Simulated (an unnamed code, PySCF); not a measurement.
Reaction 2 R1 + R2 + R3 + 2 R4 → 5 P1 + P2, each structure at its B3LYP-D3(BJ)/def2-SVP stationary point, reached from a drawn start (curvature not checked).
R1: CH4 (SMILES C), charge 0, multiplicity 1.
P1: H2 (SMILES [H][H]), charge 0, multiplicity 1.
R2, HCl (SMILES Cl) (charge 0, multiplicity 1):
| atom | x (Å) | y (Å) | z (Å) |
|---|---|---|---|
| Cl | 0.0000 | 0.0000 | 0.6448 |
| H | 0.0000 | 0.0000 | -0.6448 |
R3: NH3 (SMILES N), charge 0, multiplicity 1.
R4: SiH4 (SMILES [SiH4]), charge 0, multiplicity 1.
P2: C2H10ClNSi2 (SMILES C[Si](C)(Cl)N[SiH3]), charge 0, multiplicity 1.

P less R. No zero-point or thermal terms. One arrangement of each flexible species, with no search for the lowest.

Correlated levels freeze the cores. CBS(a, b) extrapolates the correlation energy as X⁻³ and adds the Hartree–Fock energy of set b.

Programs: unnamed code; PySCF for the D3/D4 terms. Each number belongs to the level named beside it.

The comparison value is -115.3 kJ/mol (MP2/CBS(cc-pV(T+d)Z, cc-pV(Q+d)Z) + ΔCCSD(T)/cc-pV(T+d)Z). It is a level with limits of its own, not the exact answer.

Problem. Order these levels by how close they come to the comparison value for the reaction energy, closest first: r2SCAN-D3(BJ)/def2-TZVPP, BLYP-D4/def2-TZVPP, HF/cc-pV(Q+d)Z, B3LYP/def2-TZVPP, r2SCAN-D4/def2-TZVPP. Give each level's value less the comparison value.

Solution. BLYP-D4/def2-TZVPP (0.1 kJ/mol), r2SCAN-D4/def2-TZVPP (-6.4 kJ/mol), r2SCAN-D3(BJ)/def2-TZVPP (-7.2 kJ/mol), B3LYP/def2-TZVPP (57.7 kJ/mol), HF/cc-pV(Q+d)Z (90.9 kJ/mol)
